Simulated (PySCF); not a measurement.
Choosing a molecule for a target property.

Each SMILES stands for a single optimised conformer of the isolated species, non-relativistic unless stated. Electronic properties by PySCF.

The conformers computed, where there is a choice (atom-mapped SMILES and torsion angles):
- `[CH2:1][CH2:2][CH2:3][S:4][SiH:5]1[CH2:6][CH2:7]1`: C1–C2–C3–S4 -65°, C2–C3–S4–Si5 171°, C3–S4–Si5–C6 88°
- `[CH3:1][Si@@H:2]([NH:3])[C:4]([F:5])([F:6])[F:7]`: C1–Si2–C4–F5 173°, H–N3–Si2–C1 20°
- `[CH3:1][C@@H:2]1[CH2:3][C:4]=[C:5]1[S:6](=[O:7])(=[O:8])[OH:9]`: C4–C5–S6–O7 -166°, H–O9–S6–C5 -105°
- `[F:1][C:2]([F:3])[CH:4]([Cl:5])[Cl:6]`: F1–C2–C4–Cl5 81°

(1) Wanted: isotropic g value between 2.0025 and 2.004 (unrestricted B3LYP/pcH-1, mean-field spin–orbit) and smallest rotational constant below 1.1 GHz (GFN2-xTB), at GFN2-xTB geometries. Which candidate meets both?
A. `[CH2]CCS[SiH]1CC1` [radical]
B. `[C](F)(F)C(Cl)Cl` [radical]
C. `C(F)(F)(F)[Si@@H](C)[NH]` [radical]
D. `C[C@@H]1C[C]=C1S(=O)(=O)O` [radical]

Results:

(1) A. Computed values:
```
                            species  isotropic g value  smallest rotational constant
C[C@@H]1C[C]=C1S(=O)(=O)O [radical]            2.00205                     0.949 GHz
        [CH2]CCS[SiH]1CC1 [radical]            2.00288                     0.741 GHz
         [C](F)(F)C(Cl)Cl [radical]            2.00490                     1.309 GHz
 C(F)(F)(F)[Si@@H](C)[NH] [radical]            2.00667                     1.446 GHz
```

Timing: 4 timed runs behind this (inputs of 7 to 18 atoms) took 30 s to 2.4 min of wall time each, on one thread of Arm Neoverse V1 or Arm Neoverse V2. The hosts were shared, so the times are rough.
